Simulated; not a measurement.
`[OH][Al]([OH])[CH]1B[SiH2]1`. The species carries charge 0 and has multiplicity 1.

Cartesian coordinates in Å:
```
O 2.123 0.786 -0.679
Al 0.746 -0.201 -0.582
O 0.336 -1.369 -1.742
C -0.063 -0.297 1.204
B -1.439 -0.767 1.391
Si -1.339 0.945 0.493
H 2.737 0.777 -1.410
H 0.682 -1.388 -2.631
H 0.778 -0.343 1.898
H -2.092 -1.497 2.059
H -1.511 2.338 0.975
H -0.958 1.016 -0.975
```

**Question.** What are the harmonic wavenumbers in cm⁻¹ at PBE0-D4/def2-TZVP (finite differences of forces, unscaled)? (Estimate.)

**Answer.** The calculation gave: 81, 103, 184, 200, 217, 229, 249, 298, 475, 520, 539, 563, 583, 635, 674, 695, 717, 808, 822, 843, 909, 966, 1038, 1249, 2052, 2233, 2723, 3123, 3972, 3976.

**Question.** Is this a minimum?

**Answer.** Yes, all 30 modes are real.

**Question.** Give the ideal-gas thermochemistry at 298.15 K and 1 bar (rigid rotor, harmonic oscillator; point group C1, symmetry number 1).

**Answer.** Zero-point energy 189.5 kJ/mol; H(298) − E = 216.3 kJ/mol; entropy 385.0 J/(mol·K), of which translation 168.1, rotation 117.0, vibration 99.9; G(298) − E = 101.5 kJ/mol. Modes under 100 cm⁻¹ are hindered rotations or soft bends, so the harmonic entropy is rough.

**Question.** Rotational constants (cm⁻¹)?

**Answer.** 0.1231, 0.05624, 0.04892.

Wall times of runs on this molecule (12 atoms): PBE0-D4/def2-TZVP relaxation, 67 s; PBE0-D4/def2-TZVP vibrational analysis, 4.1 min. They ran on 4 threads (processor not recorded). The program was a development build.
